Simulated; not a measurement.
A made-up structure of C2H3BO, closed shell:

| atom | x (Å) | y (Å) | z (Å) |
| --- | --- | --- | --- |
| B1 | -0.9869 | 0.3899 | -0.4776 |
| C2 | 0.0663 | 0.5484 | 0.0770 |
| C3 | 0.6098 | -0.6263 | 0.2646 |
| O4 | 0.2168 | -1.8357 | -0.0333 |
| H5 | -1.8758 | 0.2765 | -0.9439 |
| H6 | 0.5209 | 1.5827 | 0.3931 |
| H7 | 1.4489 | -0.3355 | 0.7200 |

It is relaxed with PBE-D4/def2-SVP and then PBE0-D4/def2-TZVP. Atoms count as bonded within 1.22 times the sum of their covalent radii (H–H: 0.88 Å). The end point is not checked to be a true minimum.

Does its bonding change? (A judgement: the text doesn't fix the answer.)

By the calculation: No: no bond forms or breaks.

Where it ends: The first stage lowers the energy by 3.71 eV in 10 steps. It ends as C₂H₃BO ([BH][CH][CH][O]):
```csv
atom,x (Å),y (Å),z (Å)
B1,-1.2118,0.4980,-0.5847
C2,0.0226,0.5254,0.0530
C3,0.7881,-0.6829,0.3520
O4,0.4449,-1.8123,0.0861
H5,-2.2556,0.4952,-1.1224
H6,0.4569,1.4773,0.3516
H7,1.7549,-0.5007,0.8644
```

Labels in which every atom is bracketed show which atoms are joined, not bond orders.

For scale, one of the runs: PBE0-D4/def2-TZVP relaxation, 142 basis functions, launched by `dft run in.yaml --threads 2 --pin off --events-out ev --progress --plain --max-ram 4352MiB`. Hardware: 2 CPU threads of an Arm Neoverse V2, shared host. Wall time about 15 s.
